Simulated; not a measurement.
A set of 12 reactions (substitution), with CCSD(T)/CBS values in kJ/mol:

| reaction | ΔE |
| --- | --- |
| `C[B](C)[ZnH]` + `[NH]=[Mo](=[NH])([NH2])[OH]` → `C[O][Mo](=[NH])(=[NH])[NH2]` + `C[BH][ZnH]` | 97.0 |
| `F/C=C/C(F)(F)F` + H₂S → `FC(F)(F)S` + `C=CF` | 37.7 |
| `OCC#CF` + NH₃ → `NC#CCO` + H–F | -87.9 |
| `N=COBN` + HBr → `N=CBr` + `NBO` | 22.9 |
| `SC[SiH2]SS` + `CCS` → `CCSCS` + `[SiH3]SS` | 41.6 |
| `C[O][Sn]([O]C)([O]C)[O]C` + `O[SiH2][AlH2]` → `CO[SiH2][AlH2]` + `C[O][Sn]([OH])([O]C)[O]C` | -8.4 |
| `N=C(F)[SiH](F)[SiH3]` + H₂S → `N=C(F)S` + `F[SiH2][SiH3]` | 41.3 |
| `C=[C](F)[AlH][OH]` + `C[SiH2]O` → `C=C(F)O[SiH2]C` + `[OH][AlH2]` | 50.0 |
| `FC(Cl)(Br)Br` + HBr → `ClC(Br)(Br)Br` + H–F | -3.3 |
| `B[SiH](C)Cl` + `O[SiH2]S[SiH2]Cl` → `CO[SiH2]S[SiH2]Cl` + `B[SiH2]Cl` | 106.6 |
| `FC1O[SiH2][SiH2]1` + H₂S → `SC1O[SiH2][SiH2]1` + H–F | -27.3 |
| `CB(C)Cl` + `[OH][Ga]([F])[F]` → `C[O][Ga]([F])[F]` + `CBCl` | 115.0 |

Calculated with an electronic-structure code (gas phase, PBE0-D4/def2-TZVP geometries, no zero-point term in ΔE). CCSD(T)/CBS is the MP2 limit (def2-TZVPP, def2-QZVPP) plus CCSD(T) − MP2 in def2-TZVPP, frozen cores. This one scheme is used for every species. DFT in def2-TZVPP. Elements past krypton have def2 core potentials. For Br, Ga, Mo, Sn outer-core shells are correlated without core-valence functions, which leaves a few kJ/mol of doubt a bond. Scalar relativity is left out up to krypton. One conformer a species, not always the lowest.

(1) Give the mean, mean absolute and largest difference (level minus CCSD(T)/CBS, kJ/mol) for: r2SCAN-D4, PBE0-D4, ωB97X-V, B2PLYP, PBE, r2SCAN, PBE0, HF/def2-TZVPP, MP2/def2-TZVPP, SCS-MP2/def2-TZVPP, CCSD/def2-TZVPP, CCSD(T)/def2-TZVPP, HF/def2-QZVPP, SCS-MP2/def2-QZVPP. (An estimate is asked.)

The largest T1 diagnostic in the set is 0.022, for `[NH]=[Mo](=[NH])([NH2])[OH]` (customary mark 0.02).

CCSD(T)/CBS is a level of theory with its own doubt, and the functionals carry their triple-zeta basis error, so these figures describe this set and don't rank the functionals.

## Answers

(1) The calculation gave: 
```tsv
level	mean	mean absolute	largest
r2SCAN-D4	2.0	6.6	27.8
PBE0-D4	0.2	4.4	17.1
ωB97X-V	1.4	7.8	24.7
B2PLYP	0.4	5.4	16.9
PBE	0.4	7.5	23.9
r2SCAN	2.2	7.0	29.0
PBE0	1.1	5.7	23.1
HF/def2-TZVPP	2.5	14.2	41.0
MP2/def2-TZVPP	-1.9	3.8	-10.6
SCS-MP2/def2-TZVPP	-1.9	3.2	-6.9
CCSD/def2-TZVPP	1.7	5.0	13.2
CCSD(T)/def2-TZVPP	0.8	3.7	8.9
HF/def2-QZVPP	2.4	14.3	40.9
SCS-MP2/def2-QZVPP	-2.2	2.3	-6.1
```

Wall times of runs on species here (2 to 21 atoms): PBE0-D4/def2-TZVPP single point (43 runs), 0.15 to 7 s each on 2 to 4 threads, plus one NVIDIA H100 GPU for 5 of the runs; wB97X-V/def2-TZVPP single point (43 runs), 0.4 to 15 s each on 2 to 4 threads, plus one NVIDIA H100 GPU for 5 of the runs; PBE0-D4/def2-TZVP relaxation (43 runs), 0.6 s to 2.7 min each on 2 to 4 threads, plus one NVIDIA H100 GPU for 8 of the runs; PBE0-D4/def2-TZVP vibrational analysis (33 runs), 1.2 s to 5.2 min each on 2 to 4 threads, plus one NVIDIA H100 GPU for 2 of the runs. They ran on various AMD EPYC, Arm Neoverse and Intel Xeon processors (where recorded). Some hosts and some GPUs were shared with other jobs. The program was a development build.
